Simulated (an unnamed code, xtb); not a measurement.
System: dichloro-bis(sulfanyl)silane, SiH$_{2}$S$_{2}$Cl$_{2}$, charge 0, multiplicity 1. SMILES: S[Si](S)(Cl)Cl

Atoms: S1, Si2, S3, Cl4, Cl5, H6, H7. Bonds: S1-Si2, S1-H6, Si2-S3, Si2-Cl4, Si2-Cl5, S3-H7.

Optimised bond lengths (Å) and angles (degrees) at several levels: GFN-FF with xtb; GFN2-xTB with xtb; wB97X-V/def2-TZVP with the unnamed code.

```csv
coordinate,GFN-FF,GFN2-xTB,wB97X-V/def2-TZVP
S1-Si2,2.159,2.151,2.108
S1-H6,1.341,1.327,1.343
Si2-S3,2.157,2.163,2.111
Si2-Cl4,2.086,2.026,2.043
Si2-Cl5,2.087,2.011,2.037
Si2-S1-H6,89.0,96.1,93.3
S1-Si2-S3,118.5,106.7,108.9
```
